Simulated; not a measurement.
The lawrencium ion Lr41+, configuration [Kr] 4d10 4f14 5s2. All-electron calculation, scalar-relativistic Kohn-Sham, exchange-only LDA, spin-polarised, spherical densities, point nucleus. Program: a radial shooting solver on a logarithmic mesh with Libxc functionals.

Unscreened Slater integrals over Kohn-Sham orbitals (cm^-1). They are taken over the spin-up orbitals.

\begin{tabular}{lr}
integral & value \\ \hline
F0(5s,5s) & 399950 \\
F0(5s,4f) & 477440 \\
G3(5s,4f) & 55756 \\
F0(5s,4d) & 472440 \\
G2(5s,4d) & 60603 \\
F0(5s,4p) & 474780 \\
G1(5s,4p) & 50263 \\
F0(4f,4f) & 714330 \\
F2(4f,4f) & 377160 \\
F4(4f,4f) & 245770 \\
F6(4f,4f) & 179700 \\
F0(4f,4d) & 685380 \\
F2(4f,4d) & 341380 \\
F4(4f,4d) & 221540 \\
G1(4f,4d) & 358340 \\
G3(4f,4d) & 244170 \\
G5(4f,4d) & 178450 \\
F0(4f,4p) & 693370 \\
F2(4f,4p) & 350630 \\
G2(4f,4p) & 285390 \\
G4(4f,4p) & 207200 \\
F0(4d,4d) & 670350 \\
F2(4d,4d) & 341630 \\
F4(4d,4d) & 231640 \\
F0(4d,4p) & 676920 \\
F2(4d,4p) & 346880 \\
G1(4d,4p) & 435600 \\
G3(4d,4p) & 277000 \\
F0(4p,4p) & 685310 \\
F2(4p,4p) & 356550 \\
\end{tabular}

Run time: the calculation behind this took 0.26 s of wall time on one thread (processor not recorded).
